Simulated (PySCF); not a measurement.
Compound: CF3C(O)NHCH3, C₃H₄F₃NO.
Numbering: `[CH3:1][NH:2][C:3](=[O:4])[C:5]([F:6])([F:7])[F:8]` (hydrogens: H9, H10, H11 on C1; H12 on N2)

Structure optimised with GFN2-xTB, isolated species.

Some entries are withheld. Bonds in one row agree within 0.01 Å.

```json
{"coordinate": "C1–N2", "value": "1.445 Å"}
{"coordinate": "N2–C3", "value": "?"}
{"coordinate": "C3=O4", "value": "1.203 Å"}
{"coordinate": "C3–C5", "value": "1.558 Å"}
{"coordinate": "C5–F6, C5–F7", "value": "?"}
{"coordinate": "C5–F8", "value": "?"}
{"coordinate": "C1–H9, C1–H10, C1–H11", "value": "1.090 Å"}
{"coordinate": "N2–H12", "value": "1.009 Å"}
{"coordinate": "C1–N2–C3", "value": "122.2°"}
{"coordinate": "N2–C3–O4", "value": "127.1°"}
{"coordinate": "N2–C3–C5", "value": "?"}
{"coordinate": "O4–C3–C5", "value": "?"}
{"coordinate": "C3–C5–F6", "value": "?"}
{"coordinate": "C3–C5–F8", "value": "?"}
{"coordinate": "F6–C5–F7", "value": "105.9°"}
{"coordinate": "F6–C5–F8", "value": "107.8°"}
```

Problem. Estimate the withheld lengths and angles.

Solution. 
- N2–C3 = 1.339 Å, drawn single (amide nitrogen to amide carbonyl carbon); 0.10 Å below the sum of covalent radii, 1.44 Å.
- C5–F6, C5–F7 = 1.347 Å, drawn single (CF3 carbon to fluorine of a CF3 group); 0.02 Å above the sum of covalent radii, 1.33 Å.
- C5–F8 = 1.324 Å, drawn single (CF3 carbon to fluorine of a CF3 group); 0.01 Å below the sum of covalent radii, 1.33 Å.
- N2–C3–C5 = 110.9°, at the amide carbonyl carbon; the outer atoms are 2.389 Å apart.
- O4–C3–C5 = 122.0°, at the amide carbonyl carbon; the outer atoms are 2.420 Å apart.
- C3–C5–F6 = 110.9°, at the CF3 carbon; the outer atoms are 2.395 Å apart.
- C3–C5–F8 = 113.1°, at the CF3 carbon; the outer atoms are 2.409 Å apart.

Radii are Cordero's, carbon taken as 0.76, 0.73 or 0.69 Å for four, three, and two or fewer neighbours.

No frequency check. One conformer, not necessarily the lowest (C1–N2–C3–O4 0°).

The numbers are calculated, not measured.

The PBE0/pcSseg-1 NMR shielding run behind this (12 atoms in its input) took 17 s on one thread (processor not recorded).
